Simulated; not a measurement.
Reaction (hydrogen abstraction from the Si–H bond): `C#C[SiH](F)F` + `[SiH3]`• → `C#C[Si](F)F`• + SiH₄

Computed with an electronic-structure code on PBE0-D4/def2-TZVP structures; ΔE is electronic, products minus reactants. CCSD(T)/CBS is the MP2 limit (def2-TZVPP, def2-QZVPP) plus CCSD(T) − MP2 in def2-TZVPP, frozen cores. This one scheme is used for every species. DFT in def2-TZVPP. Open shells (•) are unrestricted, without spin–orbit coupling.

Q: Is it downhill or uphill in electronic energy at CCSD(T)/CBS, and by how much? (Estimate.)

A: The calculation gave: Uphill: ΔE = +0.30 eV.

Q: What do these levels give: r2SCAN0-D4, LC-ωPBE, HF/def2-SVP, CCSD/def2-SVP, CCSD/def2-TZVPP, HF/CBS(def2)? (An estimate is asked.)

A: the program gave: r2SCAN0-D4 0.26, LC-ωPBE 0.24, HF/def2-SVP 0.35, CCSD/def2-SVP 0.35, CCSD/def2-TZVPP 0.32, HF/CBS(def2) 0.29 eV.

Largest T1 diagnostic among the species: 0.017.

From BLYP to BHLYP (50 % exact exchange), in def2-TZVPP and without D4, ΔE moves by +0.12 eV. Leaving LDA and LC-ωPBE aside and taking each functional with its dispersion term where it has one, the values, not all of them listed here, spread over 0.11 eV, from BLYP-D4 to PBE-QIDH. At CCSD(T), def2-SVP lies +0.04 eV from the extrapolated value and def2-TZVPP +0.01 eV.

Wall-clock times of runs on species here (4 to 7 atoms): LC-wPBE/def2-TZVPP single point, 1.1 s on 2 threads; PBE0-D4/def2-TZVP vibrational analysis (4 runs), 9 to 67 s each on 2 to 4 threads. They ran on AMD EPYC 7R13 or Arm Neoverse V1 (where recorded). Some hosts were shared, so the times are rough. The program was a development build.
